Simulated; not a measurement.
Reactions of C₂H₆GeO₂ (`C[O][Ge][O]C`).

Gas-phase electronic energies from the program, PBE0-D4/def2-TZVP geometries. CCSD(T)/CBS is the MP2 limit (def2-TZVPP, def2-QZVPP) plus CCSD(T) − MP2 in def2-TZVPP, frozen cores. This one scheme is used for every species, atoms too. Functionals use def2-TZVPP. Open shells (•) are unrestricted, without spin–orbit coupling. Spin–orbit coupling would lower the free atoms: a little for C, O; clearly for Ge. Elements past krypton have def2 core potentials. Bonds to Ge, Sn are less sure, by a few kJ/mol each and by 10 to 20 or more in all where they break to atoms, as the def2 sets lack core-valence functions. Scalar relativity is left out up to krypton. One conformer a species, not always the lowest.

```
                                                                           reaction  HF/CBS(def2) (kJ/mol)  ωB97M-V (kJ/mol)  CCSD(T)/CBS(def2) (kJ/mol)
                                               `C[O][Ge][O]C` → `C[O][GeH]` + `C=O`                    183               215                         217
                                          `C[O][Ge][O]C` + H₂ → `C[O][GeH]` + CH₃OH                     66                89                          92
                                      `C[O][Ge][O]C` + HCl → `C[O][Ge][Cl]` + CH₃OH                    -49               -43                         -40
                                          `C[O][Ge][O]C` → 2 C• + Ge• + 6 H• + 2 O•                   2913              4143                        4150
                                      `C[O][Ge][O]C` → `[OH][Ge]1([OH])[CH2][CH2]1`                     82                66                          49
`C[O][Ge][O]C` + `[OH][Sn]([F])([F])[F]` → `C[O][Sn]([F])([F])[F]` + `C[O][Ge][OH]`                      1                 3                           1
                     `C[O][Ge][O]C` + `C[SiH](S)S` → `CS[SiH](C)S` + `C[O][Ge][OH]`                    -31               -45                         -47
                                `C[O][Ge][O]C` → `[CH2]` (triplet) + `C[O][Ge][OH]`                    241               382                         378
                                      `C[O][Ge][O]C` + H₂S → `C[O][Ge][SH]` + CH₃OH                      7                 3                           2
```

Largest T1 diagnostic: 0.016, for `C[O][GeH]`.

Wall times of runs on species here (2 to 13 atoms): PBE0-D4/def2-TZVPP single point (16 runs), 0.05 to 7 s each on 2 to 4 threads; B97M-V/def2-TZVPP single point (14 runs), 0.15 to 18 s each on 2 to 4 threads; wB97M-V/def2-TZVPP single point (16 runs), 0.15 to 23 s each on 2 to 4 threads; MP2/def2-QZVPP single point (9 runs), 9 to 48 s each on 2 to 4 threads; CCSD(T)/def2-TZVPP single point (16 runs), 0.1 s to 8.5 min each on 2 to 4 threads, plus one NVIDIA H100 GPU for one of the runs; PBE0-D4/def2-TZVP vibrational analysis (14 runs), 0.15 s to 4 min each on 2 to 4 threads. They ran on AMD EPYC 7R13 or Arm Neoverse V1 (where recorded). Some hosts and some GPUs were shared, so the times are rough. The program was a development build.
